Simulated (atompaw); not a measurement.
Scattering properties, PAW (atompaw) potential for iridium (Ir)

| Property | Result |
| --- | --- |
| Element | iridium |
| Generator | atompaw 4.2.0.5 |
| Type | PAW |
| Functional | LDA (PW92) |
| Relativity | scalar-relativistic |
| Frozen core | [Kr] 4d10 4f14 |
| Valence charge | 17 |
| Reference configuration | 5s2 5p6 5d7 6s2 6p0 |
| Partial waves | 5s (bound): rc 1.85 bohr; 6s (bound): rc 1.30 bohr; 5p (bound): rc 1.85 bohr; 6p (bound, empty): rc 2.70 bohr; 5d (bound): rc 2.70 bohr; 5d channel at 0.05 Ry: rc 2.70 bohr |
| Local potential | bessel scheme, radius 2.55 bohr |
| Core correction | smooth core density matched at 2.45 bohr |
| Augmentation charge | besselshape compensation charge, radius 2.70 bohr; PAW radius 2.70 bohr; waves and projectors: custom rrkj gramschmidtortho |

The phase is arctan(r·u′/u) with u = r·R(r), unwrapped; energies in Ry, scanned from -9 to 5 Ry. A pole is an energy at which the radial function vanishes at the test radius. The pseudo phase is shifted by a multiple of π to meet the all-electron one at the reference energy, and phase errors are pseudo minus all-electron; the curves can meet again beyond the range given. Levels narrower than the energy grid can be missing from the lists of poles. n/a: not evaluated, since a narrow level or a reset projector energy made the automatic matching unsafe.

**Question.** For each channel, where are the poles, and over which energies does the pseudopotential scatter like the atom?

**Answer.**

```csv
channel,radius (bohr),reference energy (Ry),"poles, all-electron","poles, pseudo",unbroken range about the reference energy with phases within 0.05 rad,phase error 1 Ry above the reference energy (rad)
s,2.71,-0.48,1.32,1.33,n/a,n/a
p,2.71,-0.10,"-4.00, 2.91","-4.00, 2.87",the whole range,-0.004
d,2.71,-0.54,-0.20,-0.20,the whole range,+0.000
```

Phases in the s channel:

```csv
E (Ry),all-electron,pseudo
-9.00,1.440,1.440
-8.76,1.438,1.438
-8.52,1.435,1.435
-8.28,1.433,1.433
-8.04,1.430,1.430
-7.80,1.427,1.427
-7.56,1.423,1.423
-7.32,1.409,1.409
-7.08,-1.711,-1.711
-6.84,-1.720,-1.720
-6.60,-1.725,-1.725
-6.36,-1.729,-1.729
-6.12,-1.733,-1.733
-5.88,-1.737,-1.737
-5.64,-1.742,-1.742
-5.40,-1.746,-1.746
-5.16,-1.752,-1.752
-4.92,-1.757,-1.757
-4.68,-1.764,-1.764
-4.44,-1.771,-1.770
-4.20,-1.778,-1.778
-3.96,-1.787,-1.787
-3.72,-1.797,-1.796
-3.48,-1.808,-1.808
-3.24,-1.821,-1.820
-3.00,-1.836,-1.836
-2.76,-1.854,-1.854
-2.52,-1.876,-1.876
-2.28,-1.904,-1.904
-2.04,-1.940,-1.940
-1.80,-1.989,-1.989
-1.56,-2.059,-2.059
-1.32,-2.167,-2.167
-1.08,-2.351,-2.351
-0.84,-2.698,-2.697
-0.60,-3.296,-3.296
-0.36,-3.888,-3.888
-0.12,-4.227,-4.227
0.12,-4.409,-4.408
0.36,-4.517,-4.516
0.60,-4.588,-4.588
0.84,-4.640,-4.639
1.08,-4.680,-4.679
1.32,-4.712,-4.711
1.56,-4.740,-4.739
1.80,-4.765,-4.764
2.04,-4.789,-4.787
2.28,-4.812,-4.810
2.52,-4.835,-4.833
2.76,-4.860,-4.857
3.00,-4.887,-4.884
3.24,-4.918,-4.914
3.48,-4.955,-4.950
3.72,-5.002,-4.996
3.96,-5.063,-5.056
4.20,-5.150,-5.139
4.44,-5.283,-5.267
4.68,-5.504,-5.479
4.92,-5.889,-5.854
```

Timing: the atompaw run behind this took 9.3 s of wall time on one thread (processor not recorded).
